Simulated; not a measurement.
Results of a calculation; reference values are marked as such.
Tb, 65 electrons, occupied as [Xe] 4f(up 6, down 3) 6s2 (spins set by hand, not the high-spin state). Code: a radial shooting solver on a logarithmic mesh with Libxc functionals. Model: non-relativistic Kohn-Sham, PBEsol, spin-polarised, spherical densities, point nucleus; relativity is left out, which matters for an element this heavy.

Local quantities along the radius. ELF = 1/(1 + alpha^2) is the electron localisation function; alpha = (tau - tau_W)/tau_unif compares the Pauli kinetic energy density with that of the uniform gas (summed over spins); r v_xc is r times the local exchange-correlation potential of spin up (hartree bohr); 4 pi r^2 rho is in e/bohr.

r (bohr),ELF,alpha,r v_xc,4 pi r^2 rho
0.001236,0.999,0.02284,-0.08714,3.194
0.001688,0.999,0.02472,-0.1101,5.620
0.002306,0.999,0.02754,-0.1400,9.680
0.00315,0.999,0.03195,-0.1781,16.19
0.004304,0.998,0.03914,-0.2256,26.02
0.00588,0.997,0.05169,-0.2825,39.61
0.008033,0.994,0.07554,-0.3469,56.05
0.01097,0.984,0.1261,-0.4137,71.98
0.01499,0.942,0.2476,-0.4736,81.79
0.02048,0.761,0.5596,-0.5165,81.36
0.02798,0.418,1.181,-0.5435,75.35
0.03823,0.342,1.388,-0.6022,78.60
0.05222,0.586,0.8397,-0.7457,98.24
0.07135,0.728,0.6119,-0.8749,112.5
0.09747,0.532,0.9380,-0.9143,99.31
0.1332,0.365,1.318,-0.9573,88.03
0.1819,0.651,0.7327,-1.152,99.59
0.2485,0.675,0.6937,-1.198,80.84
0.3395,0.238,1.790,-1.056,45.86
0.4638,0.582,0.8482,-1.292,50.50
0.6388,0.702,0.6509,-1.400,44.40
0.8727,0.366,1.315,-1.210,21.29
1.192,0.385,1.265,-1.132,11.85
1.629,0.631,0.7651,-1.092,7.233
2.225,0.343,1.385,-0.8624,2.666
3.04,0.089,3.208,-0.6500,0.8972
4.153,0.679,0.6880,-0.7227,0.5909
5.673,0.993,0.08381,-0.6552,0.2912
7.751,0.999,0.02342,-0.4151,0.06151
10.59,1.000,0.01905,-0.2609,0.004953
14.47,0.998,0.03953,-0.08813,0.0001153

On this mesh the ELF has minima near r = 0.033, 0.13, 0.34, 1.0, 3.0 bohr, which separate the shells, and maxima near 0.071 (0.73), 0.21 (0.73), 0.54 (0.72), 1.6 (0.63), 9.0 (1.00).

Cost: the calculation behind this took 0.29 s of wall time on one thread (processor not recorded).
